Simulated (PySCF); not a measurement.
Isomers of C7H10B2, mass 116.097 u with the commonest isotopes. Level of theory: PySCF 2.14.0, PBE0-D3(BJ)/def2-SVP geometry optimisation, gas phase. One conformer each, none proved a minimum here; rigid rotors.

Question: Order these by radius of gyration √(Σ m r²/M), smallest first.
A. `[BH2:1][CH:2]([BH2:3])[c:4]1[cH:5][cH:6][cH:7][cH:8][cH:9]1` with H–B1–C2–B3 120° and -60°, B1–C2–B3–H 60° and -119°, B1–C2–C4–C5 -118°
B. `[BH:1]1[CH:2]=[CH:3][B:4]([CH:5]2[CH2:6][CH2:7]2)[CH:8]=[CH:9]1` with C3–B4–C5–C6 -144°
C. `[BH2:1][CH2:2][BH:3][c:4]1[cH:5][cH:6][cH:7][cH:8][cH:9]1` with H–B1–C2–B3 -80° and 97°, B1–C2–B3–C4 -91°, C2–B3–C4–C5 4°

Answer: A (2.174 Å), B (2.262 Å), C (2.314 Å).

Question: Order these by rotational constant C, smallest first.
A. `[BH:1]1[CH:2]=[CH:3][B:4]([CH:5]2[CH2:6][CH2:7]2)[CH:8]=[CH:9]1` with C3–B4–C5–C6 -144°
B. `[BH2:1][CH2:2][BH:3][c:4]1[cH:5][cH:6][cH:7][cH:8][cH:9]1` with H–B1–C2–B3 -80° and 97°, B1–C2–B3–C4 -91°, C2–B3–C4–C5 4°
C. `[BH2:1][CH:2]([BH2:3])[c:4]1[cH:5][cH:6][cH:7][cH:8][cH:9]1` with H–B1–C2–B3 120° and -60°, B1–C2–B3–H 60° and -119°, B1–C2–C4–C5 -118°

Answer: B (841.3 MHz), A (879.4 MHz), C (1004 MHz).

Question: Order these by rotational constant B, smallest first.
A. `[BH:1]1[CH:2]=[CH:3][B:4]([CH:5]2[CH2:6][CH2:7]2)[CH:8]=[CH:9]1` with C3–B4–C5–C6 -144°
B. `[BH2:1][CH2:2][BH:3][c:4]1[cH:5][cH:6][cH:7][cH:8][cH:9]1` with H–B1–C2–B3 -80° and 97°, B1–C2–B3–C4 -91°, C2–B3–C4–C5 4°
C. `[BH2:1][CH:2]([BH2:3])[c:4]1[cH:5][cH:6][cH:7][cH:8][cH:9]1` with H–B1–C2–B3 120° and -60°, B1–C2–B3–H 60° and -119°, B1–C2–C4–C5 -118°

Answer: B (982.1 MHz), A (1066 MHz), C (1111 MHz).

| SMILES | point group | Ia (u·Å²) | Ib (u·Å²) | Ic (u·Å²) | κ | μa (D) | μb (D) | μc (D) |
| --- | --- | --- | --- | --- | --- | --- | --- | --- |
| BC(B)c1ccccc1 | Cs | 139.43 | 454.97 | 503.43 | -0.92 | 0.10 | 0.53 | 0.02 |
| BCBc1ccccc1 | C1 | 127.92 | 514.60 | 600.73 | -0.91 | 1.38 | 0.41 | 0.65 |
| B1C=CB(C2CC2)C=C1 | near Cs | 139.74 | 473.89 | 574.71 | -0.86 | 1.75 | 0.19 | 0.03 |

Time and hardware: 3 timed runs behind this (PBE0-D3(BJ)/def2-SVP geometry optimisation; inputs of 19 atoms) needed 2.1 to 3.7 min of wall time each, on one thread of various Arm Neoverse and Intel Xeon processors. The hosts were shared with other jobs, which can slow a run.
